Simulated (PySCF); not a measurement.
## Electron correlation in Si⁺ (silicon, charge +1)

[Ne] 3s2 3p1, 2P determinant. Calculation: PySCF 2.14, in dyall-av2z (13s9p2d, 50 functions); the non-relativistic Hamiltonian (point nucleus). Frozen: [Ne]; 3 electrons correlated; the 15 highest virtual orbitals of each spin left out.

| level | correlation energy (mhartree) |
| --- | --- |
| CCSD | -54.33 |
| (T) | -0.72 |
| CCSD(T) | -55.05 |
| CCSDT | -55.37 |
| FCI | -55.37 |

Diagnostics: T1 = 0.013, D1 = 0.0301, largest double amplitude 0.107, weight of the Hartree-Fock determinant in FCI 0.9394 (13050 determinants).

Cost of the coupled-cluster step: about 0.5 core-seconds, for 3 correlated electrons.
